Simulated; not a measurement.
Results of a calculation; reference values are marked as such.
Initial-state core-level shifts of neutral copernicium when its valence configuration changes from [Rn] 5f14 6d10 7s2. Code: a radial shooting solver on a logarithmic mesh with Libxc functionals. Model: scalar-relativistic Kohn-Sham, PBE, spin-polarised, spherical densities, finite nucleus; open shells are filled with parallel spins first (spin-orbit coupling, left out, can overturn this in heavy ions); Fermi nuclear charge, rms radius 6.07 fm (estimated from 0.836 A^(1/3) + 0.57 fm). Shifts are changes of the shell-averaged eigenvalues in eV (positive: less bound); the change of the density at the nucleus, which sets a Mossbauer isomer shift, is in e/bohr^3, on a base of 4.054e+07.

valence                    4s       4p       5s       5d  density at nucleus
5f14 6d9.5 7s2 7p0.5   -2.377   -2.376   -2.371   -2.370                +208
5f13 6d10 7s2 7p1     -14.216  -14.110  -13.408  -12.246               +1293
5f14 6d10 7s1 7p1      -2.588   -2.588   -2.594   -2.588               -1624
5f14 6d9 7s2 7p1       -4.585   -4.584   -4.570   -4.567                +407
5f13.5 6d9 7s2 7p1.5  -11.563  -11.509  -11.150  -10.571               +1049
5f13 6d10 7s1 7p2     -16.360  -16.254  -15.557  -14.386                -616
5f11 6d10 7s2 7p3     -43.188  -42.831  -40.430  -36.702               +3971
5f14 6d8 7s2 7p2       -8.836   -8.832   -8.797   -8.786                +796
5f14 6d8 7p4          -13.156  -13.150  -13.115  -13.082               -3317

Timing: 10 timed runs behind this needed 0.35 to 0.37 s of wall time each (median 0.36 s), on one thread (processor not recorded).
